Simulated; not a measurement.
Program: an electronic-structure code. Geometries: PBE0-D4/def2-TZVP. ΔE: electronic, gas phase. CCSD(T)/CBS is the MP2 limit (def2-TZVPP, def2-QZVPP) plus CCSD(T) − MP2 in def2-TZVPP, frozen cores. DFT in def2-TZVPP. HSE06 is defined as in plane-wave codes. Elements past krypton have def2 core potentials. For Sn outer-core shells are correlated without core-valence functions, which leaves a few kJ/mol of doubt a bond. One conformer a species, not always the lowest.

Reaction (redistribution): `B[CH2][SnH3]` + `[CH3][AlH][CH]=O` → `[CH3][AlH][SnH3]` + `BCC=O`

`B[CH2][SnH3]`:

```xyz
10

B    -0.854    1.238    0.057
C    -0.299    0.290   -0.984
Sn    0.733   -0.985    0.492
H    -1.902    1.007    0.594
H    -0.210    2.180    0.428
H     0.509    0.627   -1.633
H    -0.973   -0.402   -1.487
H     0.097   -2.557    0.328
H     0.507   -0.446    2.095
H     2.393   -0.952    0.112
```

`[CH3][AlH][CH]=O`:

Cartesian coordinates in Å:
```
C -1.282 0.262 0.760
Al 0.064 0.497 -0.620
C 1.679 -0.735 -0.544
O 1.695 -1.601 0.305
H -1.359 1.156 1.387
H -1.044 -0.586 1.406
H -2.275 0.101 0.328
H -0.036 1.579 -1.783
H 2.557 -0.674 -1.239
```

`[CH3][AlH][SnH3]`:

```xyz
10

C    -1.675   -1.007   -0.538
Al    0.168   -0.429   -0.813
Sn    1.433    1.142    0.924
H    -2.306   -0.660   -1.364
H    -2.112   -0.648    0.396
H    -1.735   -2.101   -0.545
H     0.950   -0.902   -2.116
H     2.856    0.419    1.549
H     0.482    1.566    2.286
H     1.939    2.622    0.223
```

`BCC=O`:

```xyz
9

B     1.257   -0.266    0.241
C    -0.010    0.269   -0.486
C    -1.277    0.105    0.287
O    -1.998    1.008    0.610
H     2.338    0.154   -0.045
H     1.163   -1.147    1.046
H    -0.044   -0.451   -1.329
H     0.078    1.270   -0.910
H    -1.506   -0.942    0.586
```

(1) Is it downhill or uphill in electronic energy at CCSD(T)/CBS, and by how much? (Best estimate.)

(2) What do these levels give: HSE06-D4, ωB97M-V, MP2/def2-SVP, HF/def2-TZVPP, HF/def2-QZVPP, SCS-MP2/def2-QZVPP? (Estimate.)

Largest T1 diagnostic among the species: 0.014.

## Answers

(1) The program gave: Downhill: ΔE = -0.44 eV.

(2) Computed: HSE06-D4 -0.60, ωB97M-V -0.46, MP2/def2-SVP -0.53, HF/def2-TZVPP -0.69, HF/def2-QZVPP -0.68, SCS-MP2/def2-QZVPP -0.41 eV.

The D4 term adds +0.04 eV with B3LYP and +0.02 eV with PBE0; it sums over pairs of atoms, weighted by their polarisabilities, and B3LYP, whose exchange is more repulsive, gets the larger term. Leaving LDA and LC-ωPBE aside and taking each functional with its dispersion term where it has one, the values, not all of them listed here, spread over 0.15 eV, from r2SCAN0-D4 to BLYP-D4. LDA lies −0.08 eV from PBE without D4. At CCSD(T), def2-SVP lies −0.13 eV from the extrapolated value and def2-TZVPP −0.00 eV.

B3LYP here is the variant with VWN-RPA as its local correlation; programs differ in this.

Wall-clock times of runs on species here (9 to 10 atoms): BLYP-D4/def2-TZVPP single point (4 runs), 1.7 to 2.7 s each; PBE0-D4/def2-TZVPP single point (4 runs), 2.2 to 3.6 s each; r2SCAN0-D4/def2-TZVPP single point (4 runs), 3.8 to 6 s each; wB97M-V/def2-TZVPP single point (4 runs), 8.5 to 16 s each; PBE0-D4/def2-TZVP relaxation (4 runs), 24 to 99 s each; PBE0-D4/def2-TZVP vibrational analysis (4 runs), 84 s to 2.6 min each. They ran on 2 threads of Arm Neoverse V1 or Arm Neoverse V2. The hosts were shared, and the program was a development build.
